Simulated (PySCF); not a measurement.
Compound: 3-methylcyclohexanone, C7H12O.
Cartesian coordinates in Å at the GFN2-xTB level; atoms count from 1:
```xyz
20
C7H12O angstrom
C     -2.3313   -0.2784    0.3114
C     -0.9408    0.2216   -0.0688
C     -0.1705   -0.8332   -0.8616
C      1.2090   -0.3141   -1.2505
C      2.0153    0.0646   -0.0059
C      1.2466    1.0630    0.8280
O      1.6980    2.1275    1.1668
C     -0.1467    0.6054    1.1872
H     -2.2587   -1.1707    0.9300
H     -2.9022   -0.5247   -0.5810
H     -2.8750    0.4827    0.8661
H     -1.0499    1.1165   -0.6918
H     -0.0673   -1.7382   -0.2573
H     -0.7314   -1.0948   -1.7612
H      1.7509   -1.0736   -1.8174
H      1.1014    0.5658   -1.8893
H      2.9814    0.4885   -0.2827
H      2.1879   -0.8276    0.6012
H     -0.0642   -0.2685    1.8385
H     -0.6576    1.3989    1.7352
```

The calculation used TDDFT PBE0/def2-SVPD, vertical, gas phase, core orbitals frozen in the response in PySCF 2.14.0, density-fitted response routines.

Transition dipole moments from the ground state, in atomic units and in the frame of the coordinates above (overall signs are arbitrary), for the states with f of 0.002 or more among the lowest 6:

| state | E (hartree) | μx | μy | μz |
| --- | --- | --- | --- | --- |
| S2 | 0.2476 | -0.338 | 0.002 | 0.076 |
| S4 | 0.2661 | 0.039 | -0.119 | -0.148 |
| S5 | 0.2688 | 0.015 | -0.125 | -0.146 |
| S6 | 0.2726 | -0.200 | 0.152 | 0.191 |

Task: Work out the oscillator strengths.

Result: f = (2/3) ΔE |μ|² with ΔE in hartree (27.2114 eV).

```tsv
state	|μ|² (au)	|μ| (D)	f
S2	0.120	0.88	0.020
S4	0.038	0.49	0.007
S5	0.037	0.49	0.007
S6	0.099	0.80	0.018
```

Task: What angle do the transition dipoles of S2 and S6 make?

Result: |cos θ| = |μa·μb| / (|μa| |μb|) = 0.75, so θ ≈ 41° (taken between 0 and 90°, since the signs are arbitrary).

Task: What peak molar absorption coefficient would the strongest computed level give as a lone Gaussian band 0.5 eV wide at half height?

Result: ε(max) = 2.175×10⁸ f / FWHM, with the width in cm⁻¹. S2: 2.175×10⁸ × 0.0198 / 4033 ≈ 1100 L mol⁻¹ cm⁻¹.

One conformer stands for the species.

The TDDFT PBE0/def2-SVPD run behind this (20 atoms in its input) took 88 s of wall time on one thread of Arm Neoverse N1, with a peak memory of 0.98 GiB. The host was shared, so the time is rough.
